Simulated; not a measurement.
Db+, 104 electrons, occupied as [Rn] 5f14 6d2 7s2. Method: Dirac Kohn-Sham, LDA (Slater exchange, VWN5 correlation), spin-unpolarised, spherical densities, finite nucleus; open shells fill j = l - 1/2 first; Fermi nuclear charge, rms radius 5.96 fm (estimated from 0.836 A^(1/3) + 0.57 fm); computed with a radial shooting solver on a logarithmic mesh with Libxc functionals.

Normalised radial functions P(r) = r R(r) (large component), r in bohr:

```
   r/bohr * 6p1/2, o 5f5/2, + 5f7/2 (the largest magnitude, 1.16, reaches the edge; | marks zero, & curves that meet)
0.0004769                             &
0.0005596                             &
0.0006515                             &
0.0007645                             &
  0.00089                             &*
 0.001044                             &*
 0.001226                             &*
 0.001427                             &*
 0.001674                             &*
 0.001949                             &*
 0.002288                             &*
 0.002663                             &*
 0.003125                             & *
 0.003667                             & *
 0.004269                             & *
  0.00501                             & *
 0.005833                             &  *
 0.006845                             &  *
 0.008032                             &   *
 0.009351                             &   *
  0.01097                             &   *
  0.01277                             &    *
  0.01499                             &    *
  0.01759                             &    *
  0.02048                             &    *
  0.02403                             &    *
  0.02798                             &   *
  0.03283                             &  *
  0.03822                             |&
  0.04486                            *|&
  0.05264                         *   | &
  0.06128                        *    |  &
  0.07191                      *      |   &
  0.08372                      *      |    +o
  0.09825                        *    |      +o
   0.1153                           * |         &
   0.1342                             | *         &
   0.1575                             |      *      &
   0.1834                             |        *     &
   0.2152                             |        *    &
   0.2505                             |    *     &
    0.294                           * |     &
    0.345                    *       &|
   0.4016                *   o+       |
   0.4713            o+  *            |
   0.5487      o+              *      |
   0.6439   &                         | *
   0.7556  &                          |            *
   0.8796    &                        |                    *
    1.032       +o                    |                        *
    1.202            &                |                        *
     1.41                &            |                    *
    1.655                    &        |              *
    1.927                       &     |         *
    2.261                         +o  |     *
    2.632                           & |  *
    3.089                            &|*
    3.596                            +&
     4.22                             &
    4.952                             &
    5.765                             &
    6.765                             &
    7.875                             &
    9.242                             &
```

6p1/2: eigenvalue -63.355 eV, 4 radial nodes at r = 0.0410, 0.124, 0.284, 0.621 bohr, <r> = 1.22 bohr, 90 % of the charge inside 1.75 bohr. 5f5/2: eigenvalue -33.328 eV, 1 radial node at r = 0.335 bohr, <r> = 0.889 bohr, 90 % of the charge inside 1.38 bohr. 5f7/2: eigenvalue -29.986 eV, 1 radial node at r = 0.341 bohr, <r> = 0.915 bohr, 90 % of the charge inside 1.43 bohr.

Cost: the run behind this needed 0.19 s of wall time on one thread of Arm Neoverse V2. The host was shared with other jobs.
